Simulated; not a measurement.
Results of a calculation; reference values are marked as such.
Tl+, 80 electrons, occupied as [Xe] 4f14 5d10 6s1.5 7s0.5 (fractional occupations, a model configuration). Level of theory: scalar-relativistic Kohn-Sham, PBE, spin-polarised, spherical densities, finite nucleus; open shells are filled with parallel spins first (spin-orbit coupling, left out, can overturn this in heavy ions); Fermi nuclear charge, rms radius 5.4759 fm (a radial shooting solver on a logarithmic mesh with Libxc functionals).

Radial electron density D(r) = 4 pi r^2 rho(r):

r (bohr),D(r) (e/bohr),spin D(r)
0.001661,23.79,0.00112
0.002306,36.33,0.00166
0.003201,53.25,0.00235
0.004444,73.75,0.00305
0.006169,94.56,0.00348
0.008563,109.6,0.00317
0.01189,112.4,0.00184
0.0165,104.3,0.000140
0.02291,100.8,0.000321
0.0318,120.3,0.00418
0.04415,149.3,0.00718
0.06128,145.0,0.00105
0.08507,120.2,-0.00346
0.1181,134.8,0.00990
0.1639,133.5,0.00655
0.2276,84.92,0.00362
0.3159,90.17,0.0211
0.4386,82.00,-0.00525
0.6088,38.77,0.0578
0.8451,24.61,0.0125
1.173,16.74,-0.00838
1.629,7.426,0.259
2.261,2.483,0.305
3.138,0.5725,0.126
4.357,0.1415,0.0941
6.048,0.1175,0.116
8.396,0.04110,0.0411
11.65,0.003643,0.00364

D(r) has 5 maxima, at r = 0.0108, 0.0506, 0.140, 0.359, 5.15 bohr, and minima at 0.0210, 0.0900, 0.255, 4.99 bohr, inside which lie 1.88, 11.00, 29.95, 79.63 electrons.

Run time: the calculation behind this needed 0.37 s (wall time) on one thread (processor not recorded).
